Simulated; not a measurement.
**Telling isomers of BClFH2InN apart by their spectra**

These gas-phase data were calculated for one isomer of BClFH2InN at PBE0-D3(BJ)/def2-SVP (harmonic, unscaled wavenumbers; equilibrium rotational constants with average atomic masses):

```
rotational constants            : 2.845, 1.408, 0.9418 GHz
all wavenumbers above 1500 cm⁻¹ : 3669, 3543, 1590
dipole moment                   : 2.35 D (PBE0/def2-TZVPD)
```

Candidates:

(1) `N[B](F)[In][Cl]`, a doublet
(2) `FB[NH][In][Cl]`, a doublet

Task: Which candidate do the data belong to?

Result: Candidate (1). No mode falls between 2350 and 2900 cm⁻¹, where the B–H stretch of (2) would stand.

The same quantities for all candidates:

```
     rotational constants (GHz)  wavenumbers above 1500 cm⁻¹  dipole (D)  E above the lowest, PBE0-D3(BJ)/def2-SVP (kcal/mol)
(1)        2.845, 1.408, 0.9418             3669, 3543, 1590        2.35                                                  0.0
(2)         8.09, 1.032, 0.9154                   3640, 2621        0.81                                                  1.3
```

Each candidate is one conformer. Open shells are spin-unrestricted. Atoms past krypton carry core potentials. Programs: an electronic-structure code.

Run times: 6 timed runs behind this (inputs of 7 atoms) took 8.4 to 91 s of wall time each (median 46 s), on 2 threads of Intel Xeon 6975P-C (Granite Rapids). Launch command: `dft run input.yaml --threads 2 --pin off --max-ram 4350MiB --events-out events.jsonl --progress --plain --runs-dir runs`. The hosts were shared, and the program was a development build.
